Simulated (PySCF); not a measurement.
Compound: C6H9FO2.
SMILES with atom numbers: `[CH3:1][O:2][C@@H:3]1[CH2:4][C@@H:5]([F:6])[C@H:7]2[O:8][C@@H:9]12` (hydrogens: H10, H11, H12 on C1; H13 on C3; H14, H15 on C4; H16 on C5; H17 on C7; H18 on C9)

The closed-shell SCF was solved with PySCF and density fitting under several settings on one GFN2-xTB geometry (grid level 2 and gas phase unless stated).

```tsv
settings	basis functions	SCF cycles	E (Eh)	HOMO (eV)	LUMO (eV)	dipole (D)
PBE0/pcSseg-1	198	14	-483.7064	-7.66	1.35	2.96
PBE0/def2-SVPD	261	14	-483.4345	-7.77	0.61	2.92
B3LYP/ANO-RCC-VDZP	171	14	-484.4375	-7.40	0.07	3.00
KT2/def2-SVP, level shift 0.2 Eh, start guess vsap	171	13	-491.4723	-6.07	0.78	2.57
HCTH407/pcSseg-1, energy threshold 1e-11 Eh	198	13	-484.1548	-6.23	0.26	2.72
WP04/pcSseg-1	198	15	-494.6882	-8.83	-0.24	3.16
```

Estimate the rows for these settings: (1) B97-D/STO-3G, IEF-PCM water; (2) mPW1PW91/3-21G, IEF-PCM benzene.

```
                       settings  basis functions  SCF cycles     E (Eh)  HOMO (eV)  LUMO (eV)  dipole (D)
    B97-D/STO-3G, IEF-PCM water               54          13  -477.7132      -2.40       4.60        1.74
mPW1PW91/3-21G, IEF-PCM benzene               99          14  -481.5025      -7.12       2.63        3.23
```

Over all rows, what range does the HOMO–LUMO gap span?

From 6.49 eV (HCTH407/pcSseg-1, energy threshold 1e-11 Eh) to 9.75 eV (mPW1PW91/3-21G, IEF-PCM benzene). The functional of the narrowest has no exact exchange, that of the widest 25 % exact exchange.

And the dipole moment?

From 1.74 D (B97-D/STO-3G, IEF-PCM water) to 3.23 D (mPW1PW91/3-21G, IEF-PCM benzene); the largest is 1.86 times the smallest, and the median is 2.94 D.

Compare two rows with the functional PBE0: PBE0/pcSseg-1 and PBE0/def2-SVPD. Which energy is lower, and by how much?

PBE0/pcSseg-1 (198 functions) lies 0.2719 Eh or 171 kcal/mol below PBE0/def2-SVPD (261 functions). The smaller set gives the lower energy; the two sets aren't nested, so the variational bound doesn't order them by size.

B97-D ran without the empirical dispersion term, which would shift the total energy alone. Cycle counts include a coarse-grid stage where the run had one. KT2 and WP04 were designed for NMR shieldings or shifts; total energies of different functionals aren't comparable. ANO-RCC sets were contracted for a scalar-relativistic Hamiltonian, but ran non-relativistically here. The species at its GFN2-xTB geometry (one conformer only).

Cost: 8 timed runs behind this (inputs of 18 atoms) needed 8 to 59 s of wall time each (median 35 s), on one thread of Arm Neoverse V1. Among them: TDDFT B97-D/STO-3G, 8 s; TDDFT mPW1PW91/3-21G, 22 s; PBE0/pcSseg-1 NMR shielding, 31 s; KT2/def2-SVP indirect spin-spin coupling, 39 s; HCTH407/pcSseg-1 NMR shielding, 55 s; TDDFT PBE0/def2-SVPD, 59 s. This isn't a like-for-like benchmark. The hosts were shared, so the times are rough.
